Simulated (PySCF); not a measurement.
# Löwdin shares of the frontier orbitals

Compound: C2H8F3NSi2.
Z-matrix (Å and degrees, GFN2-xTB geometry), rows numbered from 1:
```
N 
Si  1  1.7153
C   2  1.8853  1  110.81
Si  3  1.9104  2  115.70  1   167.38
C   2  1.9430  1  101.13  3   114.56
F   5  1.3505  2  112.38  1   161.07
F   5  1.3529  2  112.72  1    41.89
F   5  1.3482  2  113.96  1   -78.57
H   1  1.0083  2  120.68  3  -155.24
H   1  1.0064  2  120.65  3    58.86
H   2  1.4688  1  118.06  3  -133.32
H   3  1.0906  2  108.79  1    45.22
H   3  1.0891  2  108.60  1   -69.98
H   4  1.4667  3  107.54  2   177.77
H   4  1.4653  3  108.92  2    59.43
H   4  1.4591  3  110.39  2   -62.34
```

Method used: PySCF, TDDFT B3LYP/def2-SVPD, vertical, gas phase, core orbitals frozen in the response.

Kohn–Sham orbitals with the atoms that hold most of them (Löwdin shares over 4%, at most four atoms; ? is withheld):

| orbital | ε (eV) | atoms |
| --- | --- | --- |
| HOMO-3 | -9.43 | Si4 23%, H15 18%, C3 10%, H14 9% |
| HOMO-2 | -9.22 | C3 29%, Si4 19%, N1 8%, Si2 8% |
| HOMO-1 | -8.88 | C3 23%, Si2 15%, Si4 13%, H14 12% |
| HOMO | ? | ? |
| LUMO | -0.31 | ? |
| LUMO+1 | 0.05 | Si4 23%, C3 12%, Si2 11%, H14 8% |
| LUMO+2 | 0.58 | Si2 20%, Si4 19%, H11 8%, H14 8% |

Task: Give the leading atoms of the HOMO.

Result: N1 (bonded to Si and 2 H) 60%; Si2 (bonded to 2 C, N and H) 12%; H11 (bonded to Si) 7%; H10 (bonded to N) 6%. By element: nitrogen 60%, hydrogen 13% or more, silicon 12% or more.

Task: Which atoms hold the LUMO, and with what shares?

Result: Si2 (bonded to 2 C, N and H) 28%; H10 (bonded to N) 12%; N1 (bonded to Si and 2 H) 11%; H9 (bonded to N) 8%. By element: silicon 28% or more, hydrogen 19% or more, nitrogen 11%.

Task: What is the HOMO energy, and the HOMO–LUMO gap?

Result: ε(HOMO) = -7.64 eV; the gap is 7.33 eV (0.2693 hartree).

Task: The HOMO–LUMO gap is 7.33 eV. Where does the response calculation put the lowest singlet, and from which orbitals?

Result: S1 is at 6.26 eV (f = 0.024), 1.07 eV below the gap, made of HOMO→LUMO (97%). 

Task: One configuration dominates each of S1, S2 and S5. Which, and how do the shares of the two leading atoms of either orbital change from the occupied to the empty one?

Result: 
- S1 (6.26 eV, f 0.024), HOMO→LUMO (97%): N1 60% → 11%, Si2 12% → 28%, H10 6% → 12%
- S2 (6.85 eV, f 0.014), HOMO→LUMO+1 (90%): N1 60% → at most 8%, Si2 12% → 11%, Si4 at most 6% → 23%, C3 at most 6% → 12%
- S5 (7.72 eV, f 0.051), HOMO-1→LUMO (92%): C3 23% → at most 8%, Si2 15% → 28%, H10 at most 13% → 12%

One conformer stands for the species.

The TDDFT B3LYP/def2-SVPD run behind this (16 atoms in its input) needed 99 s on one thread of Arm Neoverse N1, with a peak memory of 1 GiB. The host was shared, so the time is rough.
